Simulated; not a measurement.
Reaction (redistribution): `NB(Cl)[O][GeH3]` + `BC` → `CB(N)Cl` + `B[O][GeH3]`

Calculated with an electronic-structure code (gas phase, PBE0-D4/def2-TZVP geometries, no zero-point term in ΔE). CBS: MP2 limit from def2 TZ/QZ plus the TZ coupled-cluster correction, frozen cores. This one scheme is used for every species. Functionals use def2-TZVPP. B3LYP here is the variant with VWN-RPA as its local correlation; programs differ in this. For Ge outer-core shells are correlated without core-valence functions, which leaves a few kJ/mol of doubt a bond. Scalar relativity is left out up to krypton. Each species was taken in one conformer, which may not be the lowest.

| level | ΔE (kJ/mol) |
| --- | --- |
| B97M-V | -33.9 |
| B3LYP-D4 | -36.7 |
| r2SCAN0-D4 | -33.7 |
| CAM-B3LYP-D4 | -36.5 |
| revPBE | -42.2 |
| r2SCAN | -36.3 |
| HF/def2-QZVPP | -27.2 |
| MP2/CBS(def2) | -37.8 |

(1) What does CCSD(T)/CBS give? (Best estimate.)

Largest T1 diagnostic among the species: 0.013.

## Answers

(1) The program gave: -37.0 kJ/mol. The listed levels differ from it by 3.1, 0.3, 3.3, 0.5, -5.2, 0.7, 9.8, -0.8 kJ/mol.

In def2-TZVPP, CCSD(T) changes the Hartree–Fock value by −10.8 kJ/mol (the triples alone add −1.9 kJ/mol) and MP2 changes it by −11.5 kJ/mol. From BLYP to BHLYP (50 % exact exchange), in def2-TZVPP and without D4, ΔE moves by +8.3 kJ/mol.

CCSD(T)/CBS has its own doubt, a few kJ/mol and more with outer-core shells, so smaller differences from it don't rank the levels.

Wall-clock times of runs on species here (7 to 10 atoms): PBE0-D4/def2-TZVPP single point (4 runs), 1.3 to 3.1 s each; r2SCAN0-D4/def2-TZVPP single point (4 runs), 1.9 to 6 s each; MP2/def2-QZVPP single point (2 runs), 19 s each; PBE0-D4/def2-TZVP vibrational analysis (4 runs), 38 s to 2.1 min each. They ran on 2 to 4 threads of AMD EPYC 7R13 or Arm Neoverse V1 (where recorded). Some hosts were shared with other jobs. The program was a development build.
